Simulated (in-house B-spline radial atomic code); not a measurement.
## Removing one electron from the radium ion Ra²⁰⁺

Closed shell [Xe] 4f14. Computed with a B-spline radial code for spherical atoms: Koopmans values of Dirac-Hartree-Fock plus a diagonal self-energy, in second order or with its direct term screened (direct RPA, with the hole-particle interaction, or full time-dependent Hartree-Fock), linearised in energy; no-pair Dirac-Coulomb Hamiltonian, finite nucleus. Shifts add to the Koopmans value (the ΔSCF shift is orbital relaxation alone); the final value takes TDHF screening with Breit and QED.

Command:
```bash
python run_mb.py task.json out
```
Settings (nuclear radius in fm, box in bohr, cutoff in hartree):
```
basis_form          2
Z                   88
core_configuration  [Xe] 4f14
rms_radius          5.7211
mass_number         226
speed_of_light      137.036
box_radius          4.67
lmax                7
intervals           58
virtual_cutoff      30976.0
```

Time taken, with all properties: 110 s on 1 thread of Intel(R) Xeon(R) Platinum 8488C (shared host).

Energies in eV:

```
subshell  Koopmans  ΔSCF shift  second order  direct RPA  hole-particle   TDHF  Breit + QED   final
   5p3/2    551.63      -0.594             ?           ?              ?      ?            ?       ?
   5p1/2    599.77      -0.771         0.861       0.962          0.831  0.856       -1.010  599.62
```

Q: What does the self-energy do to 5p3/2?

A: It shifts the removal energy by 1.273 eV in second order, 1.079 with direct RPA, 1.097 with the hole-particle term and 1.145 with TDHF screening (quasi-particle weight 0.990); Breit and QED add -0.507 eV. The final value is 552.27 eV, against 570 ± 30 eV (NIST, tabulated theory).
